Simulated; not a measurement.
Program: an electronic-structure code.

input.yaml

```yaml
crystal:
  periodic: [false, false, false]
  atoms:
    - { symbol: B, position_ang: [-0.781, 0.388839, 1.43895] }
    - { symbol: B, position_ang: [0.042475, 0.239606, 0.02889] }
    - { symbol: O, position_ang: [0.94555, 0.881515, -0.822971] }
    - { symbol: C, position_ang: [0.519748, -0.473913, -1.250585] }
    - { symbol: F, position_ang: [1.535106, -1.42731, -1.166604] }
    - { symbol: H, position_ang: [-1.876476, 0.871643, 1.472462] }
    - { symbol: H, position_ang: [-0.336992, -0.034306, 2.46683] }
    - { symbol: H, position_ang: [-0.631, 0.488839, 1.43895] }
basis:
  gaussian: { orbitals: "6-31G" }
hamiltonian:
  xc: pbe0
md:
  timestep: 2.5
  n_steps: 25
  ensemble: nve
  temperature: 400.0
  initial_velocities: maxwell_boltzmann
  seed: 123374
scf:
  lower_state_search: "off"
```

Command:

```bash
$ dft run input.yaml --threads 1 --pin off --max-ram 2048MiB --backend cpu --events-out ev --progress --plain --runs-dir out
```

Q: Is this a sound run?

A: The last atom was typed 0.18 Å from the first. The program accepted the input, but its numbers aren't properties of this system. The run went to its last step.

```
md step     0: t =     0.00 fs  T =   400.0 K  F+E_penalty+E_count = -6988.89227850 eV  E_kin = 0.310224 eV  conserved = -6988.58205450 eV  (18 SCF iters)
md step     1: t =     2.50 fs  T = 29227118.8 K  F+E_penalty+E_count = -7169.49276586 eV  E_kin = 22667.384063 eV  conserved = 15497.89129681 eV  (113 SCF iters)
md step     2: t =     5.00 fs  T = 29227318.8 K  F+E_penalty+E_count = -7170.03871970 eV  E_kin = 22667.539172 eV  conserved = 15497.50045219 eV  (101 SCF iters)
md step     3: t =     7.50 fs  T = 29229198.9 K  F+E_penalty+E_count = -7171.49352939 eV  E_kin = 22668.997317 eV  conserved = 15497.50378748 eV  (61 SCF iters)
md step     4: t =    10.00 fs  T = 29230879.1 K  F+E_penalty+E_count = -7173.34537116 eV  E_kin = 22670.300399 eV  conserved = 15496.95502738 eV  (66 SCF iters)
md step     5: t =    12.50 fs  T = 29232729.8 K  F+E_penalty+E_count = -7169.04183503 eV  E_kin = 22671.735712 eV  conserved = 15502.69387720 eV  (37 SCF iters)
md step     6: t =    15.00 fs  T = 29248463.5 K  F+E_penalty+E_count = -7173.00330265 eV  E_kin = 22683.938191 eV  conserved = 15510.93488860 eV  (57 SCF iters)
md step     7: t =    17.50 fs  T = 29244469.8 K  F+E_penalty+E_count = -7169.51600810 eV  E_kin = 22680.840831 eV  conserved = 15511.32482241 eV  (111 SCF iters)
md step     8: t =    20.00 fs  T = 29244328.2 K  F+E_penalty+E_count = -7169.70858891 eV  E_kin = 22680.730977 eV  conserved = 15511.02238759 eV  (49 SCF iters)
md step     9: t =    22.50 fs  T = 29245891.9 K  F+E_penalty+E_count = -7170.97663597 eV  E_kin = 22681.943758 eV  conserved = 15510.96712158 eV  (45 SCF iters)
md step    10: t =    25.00 fs  T = 29245484.4 K  F+E_penalty+E_count = -7171.00233344 eV  E_kin = 22681.627719 eV  conserved = 15510.62538583 eV  (44 SCF iters)
md step    11: t =    27.50 fs  T = 29244993.5 K  F+E_penalty+E_count = -7170.73239611 eV  E_kin = 22681.246960 eV  conserved = 15510.51456414 eV  (43 SCF iters)
md step    12: t =    30.00 fs  T = 29244509.5 K  F+E_penalty+E_count = -7169.99316100 eV  E_kin = 22680.871567 eV  conserved = 15510.87840635 eV  (45 SCF iters)
md step    13: t =    32.50 fs  T = 29243362.6 K  F+E_penalty+E_count = -7169.07017448 eV  E_kin = 22679.982105 eV  conserved = 15510.91193095 eV  (45 SCF iters)
md step    14: t =    35.00 fs  T = 29243130.5 K  F+E_penalty+E_count = -7168.95590491 eV  E_kin = 22679.802070 eV  conserved = 15510.84616467 eV  (46 SCF iters)
md step    15: t =    37.50 fs  T = 29242799.0 K  F+E_penalty+E_count = -7168.74199631 eV  E_kin = 22679.544993 eV  conserved = 15510.80299710 eV  (53 SCF iters)
md step    16: t =    40.00 fs  T = 29242831.7 K  F+E_penalty+E_count = -7168.54450136 eV  E_kin = 22679.570341 eV  conserved = 15511.02583949 eV  (51 SCF iters)
md step    17: t =    42.50 fs  T = 29244804.5 K  F+E_penalty+E_count = -7170.43034695 eV  E_kin = 22681.100364 eV  conserved = 15510.67001682 eV  (43 SCF iters)
md step    18: t =    45.00 fs  T = 29243132.9 K  F+E_penalty+E_count = -7168.56628660 eV  E_kin = 22679.803969 eV  conserved = 15511.23768202 eV  (56 SCF iters)
md step    19: t =    47.50 fs  T = 29244068.2 K  F+E_penalty+E_count = -7168.65193157 eV  E_kin = 22680.529367 eV  conserved = 15511.87743538 eV  (59 SCF iters)
md step    20: t =    50.00 fs  T = 29243201.7 K  F+E_penalty+E_count = -7167.98185357 eV  E_kin = 22679.857313 eV  conserved = 15511.87545990 eV  (45 SCF iters)
md step    21: t =    52.50 fs  T = 29244382.6 K  F+E_penalty+E_count = -7169.09863868 eV  E_kin = 22680.773204 eV  conserved = 15511.67456575 eV  (47 SCF iters)
md step    22: t =    55.00 fs  T = 29245126.5 K  F+E_penalty+E_count = -7169.70046333 eV  E_kin = 22681.350096 eV  conserved = 15511.64963225 eV  (49 SCF iters)
md step    23: t =    57.50 fs  T = 29244675.8 K  F+E_penalty+E_count = -7169.25707029 eV  E_kin = 22681.000588 eV  conserved = 15511.74351773 eV  (62 SCF iters)
md step    24: t =    60.00 fs  T = 29243853.7 K  F+E_penalty+E_count = -7168.98012569 eV  E_kin = 22680.363011 eV  conserved = 15511.38288536 eV  (63 SCF iters)
md step    25: t =    62.50 fs  T = 29243374.2 K  F+E_penalty+E_count = -7168.57607477 eV  E_kin = 22679.991114 eV  conserved = 15511.41503944 eV  (46 SCF iters)
Total energy: -7168.57612363 eV, -263.4403135081 hartree
Atom 0 at   -97.199174   -64.301407     1.270620 Å, force     0.000062     0.000041    -0.000004 eV/Å
Atom 1 at     0.794090     0.800615    -0.470508 Å, force     1.775376     2.413941     0.323447 eV/Å
Atom 2 at     1.319271     2.011758    -0.389775 Å, force    -2.290505    -4.962765    -0.364209 eV/Å
Atom 3 at     0.429380    -1.907192    -0.852912 Å, force     0.715833     4.742396    -2.181512 eV/Å
Atom 4 at     1.644576    -1.771540    -1.771377 Å, force    -2.734544    -2.084507     3.200032 eV/Å
Atom 5 at    -0.151443    -2.485682    -0.015478 Å, force     2.532204    -0.108421    -0.976415 eV/Å
Atom 6 at   -18.364535     4.935708    14.434724 Å, force     0.001575    -0.000684    -0.001339 eV/Å
Atom 7 at  1034.701278   692.238501    -2.095855 Å, force    -0.000000    -0.000001    -0.000001 eV/Å
Dipole moment:  -113.179202   -77.533809    -0.301346 e Å
```

Cost: the PBE0/6-31G dynamics run behind this (8 atoms in its input) needed 46 s of wall time on one thread of Arm Neoverse V1, with a peak memory of 0.12 GiB. The host was shared with other jobs. The program was a development build.
